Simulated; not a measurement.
All-electron atom: Pa3+ in [Rn] 5f2 (the NIST ground configuration). Method: Dirac Kohn-Sham, LDA (Slater exchange, Perdew-Wang correlation), spin-unpolarised, spherical densities, finite nucleus; open shells fill j = l - 1/2 first; Fermi nuclear charge, rms radius 5.6995 fm; computed with a radial shooting solver on a logarithmic mesh with Libxc functionals.

X-ray form factor f0, the Fourier transform of the density (f0(0) = 88):

sin(theta)/lambda (1/angstrom)  f0 (electrons)
0.05                                    87.057
0.1                                     84.435
0.15                                    80.660
0.2                                     76.343
0.25                                    71.981
0.3                                     67.871
0.4                                     60.732
0.5                                     54.807
0.6                                     49.704
0.8                                     41.328
1                                       34.933
1.25                                    28.767
1.5                                     23.907
2                                       17.446

The run behind this took 0.2 s (wall time) on one thread (processor not recorded).
